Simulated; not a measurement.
Values are calculated unless marked as measured or tabulated.
Rn+, configuration [Hg] 6p5.

Level of theory: Dirac Kohn-Sham, PBE, spin-unpolarised, spherical densities, finite nucleus; open shells fill j = l - 1/2 first; Fermi nuclear charge, rms radius 5.6915 fm (a radial shooting solver on a logarithmic mesh with Libxc functionals).

Energy parts (hartree):
total: -23611.5964
kinetic: 27969.6776
electron-nucleus: -60123.6331
Hartree: 8966.3349
exchange-correlation: -423.9758

Orbitals (lengths in bohr, moments of r in powers of bohr; <r^-3> diverges for s and p1/2):
orbital  occ.  eigenvalue (hartree)       <r^4>  <r^-3>      <r>  small-component weight
1s1/2       2             -3614.820   2.787e-07       -  0.01505                1.09e-01
2s1/2       2             -657.9301  0.00003909       -  0.06253                2.53e-02
2p1/2       2             -633.3812  0.00002275       -  0.05103                2.55e-02
2p3/2       4             -532.3047  0.00003891   27700  0.06045                2.21e-02
3s1/2       2             -161.5818    0.001400       -   0.1626                8.60e-03
3p1/2       2             -150.3622    0.001201       -   0.1532                8.56e-03
3p3/2       4             -127.5019    0.001780    6674   0.1703                7.57e-03
3d3/2       4             -109.1581    0.001149    1178   0.1475                7.46e-03
3d5/2       6             -104.3715    0.001290   940.5   0.1526                7.20e-03
4s1/2       2             -38.76431     0.02968       -   0.3565                3.03e-03
4p1/2       2             -33.80327     0.03081       -   0.3563                2.93e-03
4p3/2       4             -28.05745     0.04452    1689   0.3915                2.55e-03
4d3/2       4             -19.99725     0.04927   274.6   0.3924                2.34e-03
4d5/2       6             -18.92661     0.05479   213.7   0.4034                2.25e-03
4f5/2       6              -8.40653     0.07013   49.65   0.4044                1.90e-03
4f7/2       8              -8.14778     0.07408   46.83   0.4102                1.86e-03
5s1/2       2              -7.70422      0.6244       -   0.7698                8.82e-04
5p1/2       2              -5.90493      0.7967       -   0.8115                7.93e-04
5p3/2       4              -4.70432       1.186   349.7   0.8955                6.69e-04
5d3/2       4              -2.12043       2.595   42.60    1.057                4.82e-04
5d5/2       6              -1.95787       2.970   32.52    1.092                4.55e-04
6s1/2       2              -1.11666       21.52       -    1.843                1.73e-04
6p1/2       2              -0.68653       42.78       -    2.154                1.24e-04
6p3/2       3              -0.54199       71.28   40.26    2.443                9.56e-05
7s1/2       0              -0.20833        1015       -    4.846                2.57e-05
6d3/2       0              -0.14509       844.1   1.700    4.336                2.76e-05

The highest occupied level is 6p3/2 at -14.748 eV. For comparison, the ionisation energy in NIST's Atomic Spectra Database is 19.0 eV (theoretical). In exact Kohn-Sham theory the highest level is minus the ionisation energy, but local and semilocal functionals leave it too shallow, through self-interaction and a potential that decays too fast; potentials with the right tail come closer.

Beside tabulated values, note that spin-unpolarised runs miss the spin-polarisation part of the exchange energy of open shells.

The run behind this needed 0.21 s of wall time on one thread (processor not recorded).
